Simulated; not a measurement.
Name a neutral molecule of C, F, O, Si and H with HOMO–LUMO gap (PBE/def2-TZVPP) between 5.10 and 5.40 eV and LUMO energy (PBE0/def2-TZVPP) between -0.55 and -0.25 eV (PBE0-D4/def2-TZVP geometry).

`CO[SiH2][SiH](O)F` (5.34 eV, -0.50 eV); `C[Si@H](O)[Si@H](O)F` (5.13 eV, -0.45 eV); `C=C[SiH2][Si](O)(O)F` (5.33 eV, -0.50 eV). Other molecules can fit too; these were computed, each in one conformer that needn't be the lowest.

Wall-clock time of a run on species here: PBE0-D4/def2-TZVP vibrational analysis, 2.7 min. It ran on one NVIDIA H100 GPU, with 2 threads (processor not recorded). Shared GPU; development build.
